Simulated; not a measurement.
Problem. Species: U. Configuration: [Rn] 5f3 7s2 7p1 (not the ground configuration). All-electron calculation, scalar-relativistic Kohn-Sham, SCAN, spin-polarised, spherical densities, finite nucleus; open shells are filled with parallel spins first (spin-orbit coupling, left out, can overturn this in heavy ions); meta-GGA in the generalised Kohn-Sham scheme; Fermi nuclear charge, rms radius 5.8571 fm. Program: a radial shooting solver on a logarithmic mesh with Libxc functionals. Some entries of the table are withheld. Estimate them.

orbital,occ.,eigenvalue (eV),<r^2> (bohr^2)
1s up,1,-116048.1,0.0002620
1s down,1,-116048.1,0.0002620
2s up,1,-21737.87,0.003910
2s down,1,-21737.85,0.003910
2p up,3,-18067.94,0.003496
2p down,3,-18067.93,0.003496
3s up,1,-5506.722,0.02502
3s down,1,-5506.478,0.02502
3p up,3,-4483.435,0.02684
3p down,3,-4483.161,0.02684
3d up,5,-3590.386,0.02239
3d down,5,-3590.147,0.02239
4s up,1,-1413.494,0.1156
4s down,1,-1413.284,0.1156
4p up,3,-1077.887,0.1347
4p down,3,-1077.687,0.1347
4d up,5,-737.7182,0.1474
4d down,5,-737.4741,0.1473
4f up,7,-378.5059,0.1474
4f down,7,-378.1289,0.1473
5s up,1,-316.6067,0.4988
5s down,1,-315.9935,0.4984
5p up,3,-213.3279,0.6330
5p down,3,-212.4392,0.6322
5d up,5,-103.4344,0.8856
5d down,5,-101.9871,0.8855
6s up,1,-51.1604,(1)
6s down,1,-50.4429,(2)
6p up,3,-26.4842,3.694
6p down,3,-25.6562,3.710
5f up,3,-6.4714,2.629
7s up,1,(3),16.59
7s down,1,(4),17.78
7p up,1,-2.1649,(5)

Solution. 
(1) 6s up <r^2> (bohr^2): 2.422
(2) 6s down <r^2> (bohr^2): 2.459
(3) 7s up eigenvalue (eV): -5.9272
(4) 7s down eigenvalue (eV): -5.1645
(5) 7p up <r^2> (bohr^2): 34.17

Timing: the run behind this needed 0.61 s of wall time on one thread (processor not recorded).
